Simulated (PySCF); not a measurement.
Field gradients at the hydrogen positions

C6H12F2Si.
Structure used (GFN2-xTB), in Å, numbered top down from 1:
```xyz
21
C6H12F2Si angstrom
C     -2.9068    0.8974   -0.1498
C     -2.2303   -0.3064   -0.7900
C     -0.7035   -0.2373   -0.7020
Si    -0.0003   -0.3498    1.0567
F     -0.6883   -1.6174    1.7972
C      1.8700   -0.7365    1.0048
C      2.6425    0.3485    0.3496
C      3.2164    0.2343   -0.8325
F      3.8790    1.2633   -1.4016
H     -2.5374    1.8216   -0.5891
H     -2.7105    0.9218    0.9189
H     -3.9830    0.8522   -0.2990
H     -2.5795   -1.2179   -0.3017
H     -2.5240   -0.3604   -1.8419
H     -0.2881   -1.0544   -1.2983
H     -0.3657    0.6861   -1.1759
H     -0.2962    0.7677    1.9452
H      2.0395   -1.6795    0.4840
H      2.2234   -0.8617    2.0285
H      2.7073    1.2905    0.8742
H      3.2266   -0.6452   -1.4590
```

Level: PBE0/pcSseg-1 (PySCF, non-relativistic); Q(2H) = 0.00286 b; rigid geometry, the same for H and D, with no vibrational averaging.

Task: Rank these positions by the coupling χzz of a deuteron there, largest first.
A. H11 (methyl hydrogen)
B. H20 (vinylic hydrogen)
C. H17 (Si–H hydrogen)
D. H15 (methylene hydrogen)
E. H13 (methylene hydrogen)

Result: B (221 kHz), A (212 kHz), D (207 kHz), E (203 kHz), C (110 kHz).

Task: Tabulate Vzz, the asymmetry η and χzz = 234.96 MHz × Q × Vzz for every hydrogen position.

Result: 
```json
{"atom": "H10", "bonded to": "C1", "bond length (Å)": "1.088", "Vzz (au)": "0.3145", "η": "0.02", "χzz (kHz)": "211"}
{"atom": "H11", "bonded to": "C1", "bond length (Å)": "1.087", "Vzz (au)": "0.3155", "η": "0.03", "χzz (kHz)": "212"}
{"atom": "H12", "bonded to": "C1", "bond length (Å)": "1.087", "Vzz (au)": "0.3163", "η": "0.02", "χzz (kHz)": "213"}
{"atom": "H13", "bonded to": "C2", "bond length (Å)": "1.091", "Vzz (au)": "0.3020", "η": "0.02", "χzz (kHz)": "203"}
{"atom": "H14", "bonded to": "C2", "bond length (Å)": "1.093", "Vzz (au)": "0.3015", "η": "0.02", "χzz (kHz)": "203"}
{"atom": "H15", "bonded to": "C3", "bond length (Å)": "1.094", "Vzz (au)": "0.3088", "η": "0.02", "χzz (kHz)": "207"}
{"atom": "H16", "bonded to": "C3", "bond length (Å)": "1.091", "Vzz (au)": "0.3108", "η": "0.02", "χzz (kHz)": "209"}
{"atom": "H17", "bonded to": "Si4", "bond length (Å)": "1.458", "Vzz (au)": "0.1630", "η": "0.01", "χzz (kHz)": "110"}
{"atom": "H18", "bonded to": "C6", "bond length (Å)": "1.090", "Vzz (au)": "0.3120", "η": "0.05", "χzz (kHz)": "210"}
{"atom": "H19", "bonded to": "C6", "bond length (Å)": "1.090", "Vzz (au)": "0.3123", "η": "0.03", "χzz (kHz)": "210"}
{"atom": "H20", "bonded to": "C7", "bond length (Å)": "1.080", "Vzz (au)": "0.3282", "η": "0.07", "χzz (kHz)": "221"}
{"atom": "H21", "bonded to": "C8", "bond length (Å)": "1.080", "Vzz (au)": "0.3214", "η": "0.12", "χzz (kHz)": "216"}
```

Task: Average by the element that carries the hydrogen.

Result: on C: 210 kHz over 11 positions, mean bond length 1.088 Å; on Si: 110 kHz over 1 position, mean bond length 1.458 Å.

Task: How does χzz go with the bond length over the 11 C–H bonds?

Result: A straight-line fit has a slope of -9.9 kHz for each 0.01 Å, with a correlation coefficient of -0.90, over lengths from 1.080 to 1.094 Å. The longer bonds have the smaller couplings here.

Task: Give the 2H NMR doublet splittings at H19 for a magnetic field along the z, y and x axes of the gradient: 3χ/2, 3χ(1 + η)/4, 3χ(1 − η)/4.

Result: With |χ| = 209.9 kHz and η = 0.034: 315, 163 and 152 kHz, to first order and without motion.

Isolated species at its GFN2-xTB geometry (one conformer only). GFN2-xTB bond lengths can be off by several hundredths of an ångström, more for odd bonds, and the gradients follow them. The small basis limits the accuracy of the gradients.

These values come from a run that also computed NMR shieldings. On one thread of an Arm Neoverse V2, shared host, this took 44 s wall and 0.98 GiB of memory at its peak.
